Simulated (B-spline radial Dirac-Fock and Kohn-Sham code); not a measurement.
X-ray emission lines of Th

System: the free thorium atom in the configuration 1s2 2s2 2p6 3s2 3p6 3d10 4s2 4p6 4d10 4f14 5s2 5p6 5d10 6s2 6p6 6d2 7s2.

Level of theory: relaxed Dirac-Fock hole states (ΔSCF) with Breit and QED corrections and a finite nucleus; an atomic code on a B-spline grid. A line energy is the difference of two single-hole energies; the list is a selection of electric-dipole transitions between resolved j subshells. The model has no electron correlation.

```
 line  energy (keV)  wavelength (Å)  tabulated (keV)  difference (eV)
 K-P3       109.625         0.11310                –                –
 K-P2       109.617         0.11311                –                –
 K-O3       109.453         0.11328                –                –
 K-O2       109.407         0.11332                –                –
 K-N3       108.669         0.11409          108.683            -14.4
 K-N2       108.465         0.11431          108.482            -17.2
 K-M3       105.589         0.11742          105.604            -15.3
 K-M2       104.805         0.11830          104.819            -14.4
 K-L3        93.342         0.13283           93.350             -7.7
 K-L2        89.950         0.13784           89.957             -7.3
L1-P3        20.461         0.60596                –                –
L1-P2        20.453         0.60620                –                –
L1-O3        20.288         0.61111           20.292             -3.8
L1-O2        20.242         0.61251           20.236             +5.9
L2-Q1        19.696         0.62949                –                –
L2-P1        19.648         0.63104                –                –
L2-O4        19.598         0.63263           19.599             -0.7
L1-N3        19.504         0.63569           19.505             -1.0
L2-O1        19.394         0.63928                –                –
L1-N2        19.300         0.64240           19.304             -3.9
L2-N4        18.974         0.65345           18.980             -6.3
L2-N1        18.356         0.67543           18.363             -6.6
L1-M3        16.424         0.75490           16.426             -2.0
L3-Q1        16.303         0.76049                –                –
L3-P1        16.255         0.76274                –                –
L3-O5        16.213         0.76474                –                –
L3-O4        16.206         0.76507                –                –
L2-M4        16.200         0.76535           16.202             -2.4
L3-O1        16.002         0.77482           16.010             -8.3
L1-M2        15.640         0.79274           15.641             -1.1
```

The tabulated energies are for the element in its standard state (xraylib 4.2 line table). The largest relative deviation is 0.05 %.

Values without a named source are computed, but for edge energies of neutral atoms, which are taken from tables.
